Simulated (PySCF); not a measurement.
Question: Give a PBE0-D3(BJ)/def2-SVP geometry of `FC[Si@@H]1CCCO1`.

Answer: 
```
atom  x, y, z in Å
F1     2.9716   -0.4847    0.6933
C2     2.2527   -0.3759   -0.4848
Si3    0.7650    0.7585   -0.1923
C4    -0.6228   -0.0132    0.8208
C5    -1.5319   -0.5334   -0.3052
C6    -1.4571    0.4636   -1.4645
O7    -0.1147    0.8865   -1.6220
H8     1.9236   -1.3814   -0.8031
H9     2.9130    0.0152   -1.2794
H10    1.2569    2.0795    0.2947
H11   -0.3062   -0.8021    1.5184
H12   -1.1302    0.7667    1.4135
H13   -2.5734   -0.6829    0.0225
H14   -1.1628   -1.5132   -0.6535
H15   -2.1026    1.3399   -1.2609
H16   -1.8034    0.0153   -2.4097
```

Orientation and origin are arbitrary. Atoms count from 1 in this order. The 5-membered ring Si3–C4–C5–C6–O7 has internal angles of 95.9° to 112.2° (sum 525°, against 540° for a flat polygon); it is puckered, 0.17 Å rms from its mean plane, widest ring torsion 41°. Si3 (oxygen-bound silicon) has angles from 95.9° to 115.5°. O7 (silyl ether oxygen) is bent (angle 112.2°).

Bonds between heavy atoms (Å): F1–C2 1.384, C2–Si3 1.894, Si3–C4 1.884, C4–C5 1.538, C5–C6 1.531, C6–O7 1.416, Si3–O7 1.684.

Level of theory: PBE0-D3(BJ)/def2-SVP geometry optimisation, gas phase in PySCF.

Point group: C1 (no symmetry element, even within 0.4 Å). Stationary, but not proved a minimum. The numbers are those of one conformer (F1–C2–Si3–C4 -74°, C2–Si3–C4–C5 -95°, Si3–C4–C5–C6 -35°, C4–C5–C6–O7 41°, C5–C6–O7–Si3 -26°).

Cost: the PBE0-D3(BJ)/def2-SVP geometry optimisation behind this (16 atoms in its input) took 2.7 min of wall time on one thread of AMD EPYC 7R43, with a peak memory of 0.59 GiB. The host was shared with other jobs, which can slow a run.
